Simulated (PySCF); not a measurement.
PySCF input (TPSSh/def2-TZVPD):

```python
from pyscf import gto, scf, dft

mol = gto.M(
    atom='''
    Ge   -0.00000000   -0.00000000   -0.38851526
    F     0.00000000    0.00000000    1.38138759
    ''',
    basis='def2-tzvpd',
    charge=0,
    spin=1,
    symmetry='C2v',
    verbose=4,
)

mf = dft.UKS(mol, xc='tpssh').density_fit(auxbasis='def2-universal-jkfit')
mf.grids.level = 3
mf.conv_tol = 1e-9
mf.max_cycle = 100
mf.max_memory = 1500
mf.kernel()
if not mf.converged:
    mf = mf.newton()
    mf.kernel(mf.make_rdm1())
mf.analyze()
```

Output:

```
PySCF version 2.14.0

[INPUT] verbose = 4
[INPUT] num. atoms = 2
[INPUT] num. electrons = 41
[INPUT] charge = 0
[INPUT] spin (= nelec alpha-beta = 2S) = 1
[INPUT] symmetry C2v subgroup None
[INPUT] Mole.unit = angstrom
[INPUT] Symbol           X                Y                Z      unit          X                Y                Z       unit  Magmom
[INPUT]  1 Ge     0.000000000000   0.000000000000  -0.388515260000 AA    0.000000000000   0.000000000000  -0.734187436614 Bohr   0.0
[INPUT]  2 F      0.000000000000   0.000000000000   1.381387590000 AA    0.000000000000   0.000000000000   2.610444216973 Bohr   0.0

nuclear repulsion = 86.1081368081643
point group symmetry = Coov, use subgroup C2v
symmetry origin: [ 0.00000000e+00  0.00000000e+00 -4.60908623e-10]
symmetry axis x: [1. 0. 0.]
symmetry axis y: [0. 1. 0.]
symmetry axis z: [0. 0. 1.]
num. orbitals of irrep A1 = 42
num. orbitals of irrep A2 = 10
num. orbitals of irrep B1 = 21
num. orbitals of irrep B2 = 21
number of shells = 32
number of NR pGTOs = 161
number of NR cGTOs = 94
basis = def2-tzvpd
ecp = {}

******** <class 'pyscf.df.df_jk.DFSymAdaptedUKS'> ********
method = DFSymAdaptedUKS
initial guess = minao
damping factor = 0
level_shift factor = 0
DIIS = <class 'pyscf.scf.diis.CDIIS'>
diis_start_cycle = 1
diis_space = 8
diis_damp = 0
SCF conv_tol = 1e-09
SCF conv_tol_grad = None
SCF max_cycles = 100
direct_scf = False
number electrons alpha = 21  beta = 20
XC library pyscf.dft.libxc version 7.1.2
    S. Lehtola, C. Steigemann, M. J. T. Oliveira, and M. A. L. Marques,  SoftwareX 7, 1–5 (2018)
XC functionals = tpssh
    V. N. Staroverov, G. E. Scuseria, J. Tao, and J. P. Perdew,  J. Chem. Phys. 119, 12129 (2003)
radial grids:
    Treutler-Ahlrichs [JCP 102, 346 (1995); DOI:10.1063/1.469408] (M4) radial grids

becke partition: Becke, JCP 88, 2547 (1988); DOI:10.1063/1.454033
pruning grids: <function nwchem_prune>
grids dens level: 3
symmetrized grids: C2v
atomic radii adjust function: <function treutler_atomic_radii_adjust>
small_rho_cutoff = 0
Freeze 0 electrons in irreps []
    41 free electrons in irreps A1 A2 B1 B2
Set gradient conv threshold to 3.16228e-05
tot grids = 34904
[...]
beta  HOMO (A1) = -0.335624700480196  LUMO (B2) = -0.111912772243107
  HOMO = -0.167947724376  LUMO = -0.124981257405  gap/eV = 1.16918
Extra cycle  E= -2176.84039988006  delta_E= -2.59e-11  |g|= 9.87e-06  |ddm|= 1.45e-05
converged SCF energy = -2176.84039988006  <S^2> = 0.7540739  2S+1 = 2.0040698
**** SCF Summaries ****
Total Energy =                       -2176.840399880062250
Nuclear Repulsion Energy =              86.108136808164346
One-electron Energy =                -3205.270005616865546
Two-electron Energy =                  942.321468928638637
Two-electron Coulomb Energy =         1031.754350674387069
DFT Exchange-Correlation Energy =      -89.432881745748475
HOMO-LUMO gap [eV] =                     1.169177118688268
Wave-function symmetry = B1
alpha occupancy for each irrep:     A1   A2   B1   B2
                                    11    1    5    4
beta  occupancy for each irrep:     A1   A2   B1   B2
                                    11    1    4    4
**** MO energy ****
alpha MO #1 (A1 #1), energy= -398.503549912715 occ= 1
alpha MO #2 (A1 #2), energy= -49.6142833432731 occ= 1
alpha MO #3 (B2 #1), energy= -44.1085163521575 occ= 1
alpha MO #4 (B1 #1), energy= -44.1057186820677 occ= 1
alpha MO #5 (A1 #3), energy= -44.1056473658354 occ= 1
alpha MO #6 (A1 #4), energy= -24.5789800878615 occ= 1
alpha MO #7 (A1 #5), energy= -6.18203992057053 occ= 1
alpha MO #8 (B2 #2), energy= -4.35368472476471 occ= 1
alpha MO #9 (A1 #6), energy= -4.34549355206029 occ= 1
alpha MO #10 (B1 #2), energy= -4.34359751320974 occ= 1
alpha MO #11 (A1 #7), energy= -1.19855101658373 occ= 1
alpha MO #12 (B2 #3), energy= -1.18424998857471 occ= 1
alpha MO #13 (A2 #1), energy= -1.18245770707211 occ= 1
alpha MO #14 (A1 #8), energy= -1.18126101428072 occ= 1
alpha MO #15 (B1 #3), energy= -1.1761491737045 occ= 1
alpha MO #16 (A1 #9), energy= -1.10946050466773 occ= 1
alpha MO #17 (A1 #10), energy= -0.506312566396119 occ= 1
alpha MO #18 (B1 #4), energy= -0.391064612086288 occ= 1
alpha MO #19 (B2 #4), energy= -0.388408249932738 occ= 1
alpha MO #20 (A1 #11), energy= -0.355443725883418 occ= 1
alpha MO #21 (B1 #5), energy= -0.167947724376463 occ= 1
alpha MO #22 (B2 #5), energy= -0.124981257404551 occ= 0
alpha MO #23 (A1 #12), energy= -0.0232300752612927 occ= 0
alpha MO #24 (A1 #13), energy= 0.0230352903275376 occ= 0
alpha MO #25 (A2 #2), energy= 0.0798380675071233 occ= 0
alpha MO #26 (A1 #14), energy= 0.0823299170206734 occ= 0
alpha MO #27 (A1 #15), energy= 0.0938230967432527 occ= 0
alpha MO #28 (B1 #6), energy= 0.101003115985732 occ= 0
alpha MO #29 (B2 #6), energy= 0.10492975523478 occ= 0
alpha MO #30 (B2 #7), energy= 0.114505416550099 occ= 0
alpha MO #31 (B1 #7), energy= 0.11557901916648 occ= 0
alpha MO #32 (A1 #16), energy= 0.138265215263175 occ= 0
alpha MO #33 (A1 #17), energy= 0.273876849361083 occ= 0
alpha MO #34 (A2 #3), energy= 0.297178922127192 occ= 0
alpha MO #35 (A1 #18), energy= 0.302079502346875 occ= 0
alpha MO #36 (B1 #8), energy= 0.317191418783272 occ= 0
alpha MO #37 (B2 #8), energy= 0.3243545734253 occ= 0
alpha MO #38 (A1 #19), energy= 0.345575643511069 occ= 0
alpha MO #39 (B1 #9), energy= 0.381046545378656 occ= 0
alpha MO #40 (B2 #9), energy= 0.384132314050676 occ= 0
alpha MO #41 (A1 #20), energy= 0.413008811790959 occ= 0
alpha MO #42 (A2 #4), energy= 0.506583733023784 occ= 0
alpha MO #43 (A1 #21), energy= 0.507141391045093 occ= 0
alpha MO #44 (A1 #22), energy= 0.513828150507367 occ= 0
alpha MO #45 (B2 #10), energy= 0.627501294301602 occ= 0
alpha MO #46 (B1 #10), energy= 0.628540261497807 occ= 0
alpha MO #47 (A1 #23), energy= 0.711709452588131 occ= 0
alpha MO #48 (B2 #11), energy= 0.781118819237268 occ= 0
alpha MO #49 (B1 #11), energy= 0.784140751886791 occ= 0
alpha MO #50 (A2 #5), energy= 0.987759669898802 occ= 0
alpha MO #51 (A1 #24), energy= 0.990564855164592 occ= 0
alpha MO #52 (B1 #12), energy= 0.997575482023696 occ= 0
alpha MO #53 (B2 #12), energy= 0.99943229800173 occ= 0
alpha MO #54 (B2 #13), energy= 1.01391393131506 occ= 0
alpha MO #55 (B1 #13), energy= 1.01677334387302 occ= 0
alpha MO #56 (A1 #25), energy= 1.017284016678 occ= 0
alpha MO #57 (A1 #26), energy= 1.0681269443873 occ= 0
alpha MO #58 (A2 #6), energy= 1.09234151405247 occ= 0
alpha MO #59 (A1 #27), energy= 1.09610101925058 occ= 0
alpha MO #60 (A1 #28), energy= 1.15797168485302 occ= 0
alpha MO #61 (B2 #14), energy= 1.30299081729924 occ= 0
alpha MO #62 (B1 #14), energy= 1.30945666746628 occ= 0
alpha MO #63 (A1 #29), energy= 1.4034269810092 occ= 0
alpha MO #64 (A2 #7), energy= 2.23207912232784 occ= 0
alpha MO #65 (A1 #30), energy= 2.23213591585058 occ= 0
alpha MO #66 (B2 #15), energy= 2.36082209480463 occ= 0
alpha MO #67 (B1 #15), energy= 2.3636789163917 occ= 0
alpha MO #68 (A1 #31), energy= 2.48801389401454 occ= 0
alpha MO #69 (A2 #8), energy= 2.69208528333532 occ= 0
alpha MO #70 (A1 #32), energy= 2.69579989691117 occ= 0
alpha MO #71 (B2 #16), energy= 2.72983888036356 occ= 0
alpha MO #72 (B1 #16), energy= 2.7440949643761 occ= 0
alpha MO #73 (A1 #33), energy= 2.81984800351015 occ= 0
alpha MO #74 (B2 #17), energy= 3.32749287731333 occ= 0
alpha MO #75 (B1 #17), energy= 3.32866676825858 occ= 0
alpha MO #76 (A1 #34), energy= 3.7020755648925 occ= 0
alpha MO #77 (B2 #18), energy= 3.73386208084118 occ= 0
alpha MO #78 (B1 #18), energy= 3.74569370311279 occ= 0
alpha MO #79 (A1 #35), energy= 4.02105470429778 occ= 0
alpha MO #80 (A1 #36), energy= 4.29158698885896 occ= 0
alpha MO #81 (A1 #37), energy= 5.44310225178036 occ= 0
alpha MO #82 (B2 #19), energy= 6.92798218328124 occ= 0
alpha MO #83 (B1 #19), energy= 6.92798259955082 occ= 0
alpha MO #84 (A2 #9), energy= 6.93066870767214 occ= 0
alpha MO #85 (A1 #38), energy= 6.93071264595902 occ= 0
alpha MO #86 (B2 #20), energy= 7.02709837020452 occ= 0
alpha MO #87 (B1 #20), energy= 7.03061705980291 occ= 0
alpha MO #88 (A1 #39), energy= 7.13443505228428 occ= 0
alpha MO #89 (A2 #10), energy= 8.45230800758286 occ= 0
alpha MO #90 (A1 #40), energy= 8.452393198387 occ= 0
alpha MO #91 (B2 #21), energy= 8.55069004650561 occ= 0
alpha MO #92 (B1 #21), energy= 8.55210857343504 occ= 0
alpha MO #93 (A1 #41), energy= 8.92264640618588 occ= 0
alpha MO #94 (A1 #42), energy= 57.0163439699216 occ= 0
beta  MO #1 (A1 #1), energy= -398.502383207041 occ= 1
beta  MO #2 (A1 #2), energy= -49.6140807135971 occ= 1
beta  MO #3 (B2 #1), energy= -44.1082836352668 occ= 1
beta  MO #4 (A1 #3), energy= -44.1053845005722 occ= 1
beta  MO #5 (B1 #1), energy= -44.1035878662541 occ= 1
beta  MO #6 (A1 #4), energy= -24.5770720357845 occ= 1
beta  MO #7 (A1 #5), energy= -6.1805088754253 occ= 1
beta  MO #8 (B2 #2), energy= -4.35326065817724 occ= 1
[...]
```
